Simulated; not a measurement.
`[CH3][Al]([SiH3])[Cl]` + HI → `[CH3][Al]([Cl])[I]` + SiH₄  (cleavage of the Al–Si bond)

Isolated molecules relaxed with PBE0-D4/def2-TZVP; ΔE leaves out vibrations. CBS: MP2 limit from def2 TZ/QZ plus the TZ coupled-cluster correction, frozen cores. This one scheme is used for every species. Functionals use def2-TZVPP. def2 core potentials past Kr. For I outer-core shells are correlated without core-valence functions, which leaves a few kJ/mol of doubt a bond.

`[CH3][Al]([SiH3])[Cl]`:

Cartesian coordinates in Å:
```
C 0.724 -0.185 -1.799
Al -0.032 -0.767 -0.107
Si -0.646 0.724 1.737
Cl -0.356 -2.831 0.190
H 1.664 0.353 -1.636
H 0.048 0.513 -2.303
H 0.921 -1.020 -2.475
H -1.205 -0.004 2.909
H -1.661 1.720 1.286
H 0.543 1.498 2.198
```

HI:

Cartesian coordinates in Å:
```
I -0.687 -0.406 0.105
H 0.687 0.406 -0.105
```

`[CH3][Al]([Cl])[I]`:

Z-matrix (Å, degrees):
```
C
Al 1 1.932
H 1 1.091 2 111.9
H 1 1.094 2 110.2 3 121.0
H 1 1.094 2 110.2 3 -121.0
Cl 2 2.093 1 120.5 3 179.7
I 2 2.465 1 122.8 3 -0.4
```

SiH₄:

Z-matrix (Å, degrees):
```
Si
H 1 1.485
H 1 1.485 2 109.5
H 1 1.485 2 109.5 3 -120.0
H 1 1.485 2 109.5 3 120.0
```

CCSD(T)/CBS gives -37.0 kcal/mol.

Task: Another level gave -36.9 kcal/mol. Which?
A. PBE0-D4/def2-TZVPP
B. PBE-QIDH/def2-TZVPP
C. r2SCAN-D4/def2-TZVPP
D. revPBE-D4/def2-TZVPP

Result: B. PBE-QIDH -36.9, PBE0-D4 -34.0, revPBE-D4 -32.3, r2SCAN-D4 -35.7 kcal/mol.

Largest T1 diagnostic among the species: 0.011.

Leaving LDA and LC-ωPBE aside and taking each functional with its dispersion term where it has one, the values, not all of them listed here, spread over 5.5 kcal/mol, from BHLYP-D4 to PBE-D4. From BLYP to BHLYP (50 % exact exchange), in def2-TZVPP and without D4, ΔE moves by −3.8 kcal/mol. At CCSD(T), def2-SVP lies +1.2 kcal/mol from the extrapolated value and def2-TZVPP +1.5 kcal/mol.

CCSD(T)/CBS has its own doubt, a few kJ/mol and more with outer-core shells, so smaller differences from it don't rank the levels.

Wall-clock times of runs on species here (2 to 10 atoms): CCSD(T)/def2-SVP single point (4 runs), 0.15 to 7 s each; revPBE-D4/def2-TZVPP single point (4 runs), 0.3 to 2.5 s each; PBE0-D4/def2-TZVPP single point (4 runs), 0.35 to 3.7 s each; r2SCAN-D4/def2-TZVPP single point (4 runs), 0.8 to 4.8 s each; PBE0-D4/def2-TZVP relaxation (4 runs), 2 to 23 s each; PBE0-D4/def2-TZVP vibrational analysis (4 runs), 3.6 s to 2.1 min each. They ran on 2 threads (processor not recorded). The program was a development build.
